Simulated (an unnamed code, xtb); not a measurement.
**Two isomers of C4H5Cl2N**

Structure X is `N#CCCC(Cl)Cl`, a singlet and structure Y is `N#CC[C@H](Cl)CCl`, a singlet. Both are isolated molecules in the gas phase, relaxed with PBE-D3(BJ)/def2-SVP; each stands in its lowest conformer found.

Which of the two would you expect CCSD(T)/def2-SVP + ΔMP2/def2-TZVPP electronic energies to favour?

Structure Y; the calculation gives E(Y) − E(X) = −0.103 eV.

The same difference at several levels:

```tsv
level	geometry	E(Y) − E(X) (eV)	departure from the last row (eV)	job, with rough time for the two
GFN2-xTB	GFN2-xTB	−0.006	+0.097	optimisation
HF/STO-3G	GFN2-xTB	−0.093	+0.010	single point, 0.36 s
r2SCAN-D4/def2-SVP	GFN2-xTB	−0.056	+0.047	single point, 3.6 s
PBE-D3(BJ)/def2-SVP	PBE-D3(BJ)/def2-SVP	−0.029	+0.074	optimisation, 16 s
HF/def2-SVP	PBE-D3(BJ)/def2-SVP	−0.113	−0.009	part of the CCSD(T) run
MP2/def2-SVP	PBE-D3(BJ)/def2-SVP	−0.090	+0.014	part of the CCSD(T) run
CCSD(T)/def2-SVP	PBE-D3(BJ)/def2-SVP	−0.089	+0.014	single point
CCSD(T)/def2-SVP + ΔMP2/def2-TZVPP	PBE-D3(BJ)/def2-SVP	−0.103		single point, 51 s
```

As drawn, both hold the same kinds of bond in the same numbers.

GFN2-xTB finds them nearly level. The largest departure from CCSD(T)/def2-SVP + ΔMP2/def2-TZVPP is that of GFN2-xTB, 0.097 eV. The last row adds to CCSD(T) the change of the MP2 difference between the two basis sets, here −0.014 eV.

With thermal terms from frequencies at re-optimised GFN2-xTB minima (ideal gas, soft modes damped towards free rotors, one conformer each, 298.15 K, 1 atm): on the last row, ΔE + ΔZPE = −0.104, ΔH = −0.105, ΔG = −0.102 eV.

The correlated steps freeze 15 core orbitals. Mirror images aren't counted in ΔG. Run with the unnamed code, xtb 6.7.1; the last row on 4 threads of Arm Neoverse V1 on a shared host.

Wall time of the runs with 12 atoms in the input: unnamed code (10 runs), 0.18 to 17 s each. They ran on 4 threads of Arm Neoverse V1. Each time covers all that its run computed. The machines were shared with other jobs. The unnamed code was a development build.
